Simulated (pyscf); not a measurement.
Structures and frequencies: ωB97X-D3(BJ)/def2-SVP in PySCF.

Question: What is the homolytic dissociation enthalpy (298 K, ωB97M-D3(BJ)/def2-TZVP) of the B–O bond of `[BH2][O][Hf]([OH])([OH])[OH]`, to BH₂• + [O–Hf(OH)(OH)–OH]•?

Answer: B–O to BH₂• + [O–Hf(OH)(OH)–OH]•: 158.4 kcal/mol. The 7 functionals that were run give +152.0 (r²SCAN) to +158.9 kcal/mol (M06-2X). The radicals are drawn with the spin at the cut bond; how far it spreads was not checked. H₂B–O–Hf(OH)(OH)–OH is taken in its open form: a first optimisation, from another start, kept the drawn bonds but closed a ring by an added Hf–B contact, and that form may lie lower. Other isomers of [O–Hf(OH)(OH)–OH]• were not searched in full and may lie lower. Open-shell species with a d-block atom are single-reference here; other states, and whether the spin sits on metal or ligand, were not checked. Elements past Kr carry the def2 core potentials, without spin-orbit coupling.
